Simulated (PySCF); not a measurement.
# Working out the ionisation energy of Tl

Tl [Xe] 4f14 5d10 6s2 6p1 (2P) → Tl⁺ [Xe] 4f14 5d10 6s2 (1S). Calculation: PySCF 2.14, in aug-cc-pVTZ-DK3; the spin-free X2C one-electron Hamiltonian (Gaussian nucleus). Frozen: [Xe] 4f14 5d10. Energies in hartree (1 hartree = 27.21139 eV):

```json
{"part": "UHF", "Tl (lower)": "-20241.742585", "Tl⁺ (upper)": "-20241.559200"}
{"part": "CCSD correlation", "Tl (lower)": "-0.035266", "Tl⁺ (upper)": "-0.027236"}
{"part": "(T)", "Tl (lower)": "-0.000524", "Tl⁺ (upper)": "0.000000"}
```

Q: What does Hartree-Fock give?

A: (-20241.559200) − (-20241.742585) = 0.183385 hartree = 4.990 eV.

Q: What do CCSD and CCSD(T) give?

A: The CCSD correlation energies differ by 0.008030 hartree = 0.219 eV and the triples by 0.000524 hartree = 0.014 eV, so CCSD gives 5.209 eV and CCSD(T) 5.223 eV.

Measured between the centres of the two terms (NIST): 5.464 eV, so CCSD(T) (valence) is off by -0.241 eV.

What remains against the reference includes basis incompleteness, the frozen core and higher excitations.
